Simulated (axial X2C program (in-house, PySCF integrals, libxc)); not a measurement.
**McO: from Re and ωe to a spectrum**

A bond curve at the TPSS level, non-relativistic, was computed with an axial X2C code built on PySCF integrals (basis Mc dyall-v2z [11s10p9d5f], O dyall-v2z [5s5p1d] (cores contracted in-house)) for the state M_S = 1/2, Λ = 1 (beyond evenly filled blocks: π+α). Its fit gives Re = 2.0836 Å, ωe = 685.4 cm⁻¹, ωexe = 2.7 cm⁻¹ and αe = 1.350e-03 cm⁻¹; the masses are 290.0000 and 15.9949 u. The Hamiltonian is X2C with the speed of light multiplied by 100, the non-relativistic limit, so these are model numbers and not those of the real molecule.

**Question.** Find the reduced mass, Be and the force constant.

**Answer.** From the TPSS values: μ = 15.1588 u. Be = 16.8576/(μ Re²) = 0.2562 cm⁻¹. k = 5.8918×10⁻⁷ μ ωe² = 4.2 mdyn/Å.

**Question.** The dipole moment p changes by 3.12 D/Å at Re. What harmonic infrared intensity follows?

**Answer.** I = 42.256 × (dp/dR)²/μ = 27 km/mol.

**Question.** Where do the fundamental and the first overtone lie?

**Answer.** ν(1←0) = ωe − 2ωexe = 680.0 cm⁻¹; ν(2←0) = 2ωe − 6ωexe = 1354.6 cm⁻¹.

**Question.** Estimate the centrifugal constant by the Kratzer relation.

**Answer.** D = 4Be³/ωe² = 1.43e-07 cm⁻¹.

**Question.** Estimate De from a Morse curve and compare with the computed well depth of 3.606 eV to Mc + O.

**Answer.** De(Morse) = ωe²/(4ωexe) = 5.393 eV against 3.606 eV computed, a ratio of 1.50. The extrapolation overshoots: the well softens faster than a Morse curve, or the lowest atomic limit lies below the one to which the curve heads.

One determinant describes the state; a PBE0 search over occupations chose it and may have missed a lower one. Dissociation energies refer to the lowest single-determinant-based atoms at the same level and basis. The functionals have no current-density term, which raises determinants with orbital currents, atoms included.

Time and hardware: a run of the calculation behind this (2 atoms in its input) took 6.2 s of wall time on one thread of Intel Xeon at 2.3 GHz. The host was shared with other jobs.
